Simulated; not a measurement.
Results of a calculation; reference values are marked as such.
Problem. These are the eigenvalues of the occupied orbitals of an atom or ion with whole-number occupations (hartree). Code: a radial shooting solver on a logarithmic mesh with Libxc functionals. Model: scalar-relativistic Kohn-Sham, r2SCAN, spin-polarised, spherical densities, finite nucleus; meta-GGA in the generalised Kohn-Sham scheme; Fermi nuclear charge, rms radius of each element as measured or else 0.836 A^(1/3) + 0.57 fm.

orbital  eigenvalue
1s down   -4613.370
1s up     -4613.370
2s up     -874.6502
2s down   -874.6498
2p up     -718.5810
2p down   -718.5804
3s up     -223.6283
3s down   -223.5907
3p up     -180.4903
3p down   -180.4508
3d up     -144.7033
3d down   -144.6731
4s up     -58.28760
4s down   -58.26958
4p up     -44.16285
4p down   -44.15137
4d up     -30.48726
4d down   -30.47287
4f up     -16.25839
4f down   -16.22710
5s up     -13.10635
5s down   -12.99756
5p up      -8.70991
5p down    -8.55666
5d up      -4.17978
5d down    -3.98836
6s up      -1.91431
6s down    -1.74216
6p up      -0.86877
6p down    -0.73733
5f up      -0.10342
6d up      -0.04073

Which element is it, and in what charge state? The configuration may be excited. Open shells, if any, are filled with parallel spins first.

Solution. Z = 95, americium, charge 0: Am in [Rn] 5f7 6d2. The list shows which subshells hold electrons but not how many an open one holds; the 1s level, -4613.4 hartree, gives Z - s = 96.1 by -(Z - s)^2/2, which with screening and relativity narrows Z to a few neighbours, and the depths of the outer levels then fix element, charge and occupations together.

Run time: the calculation behind this took 0.36 s of wall time on one thread (processor not recorded).
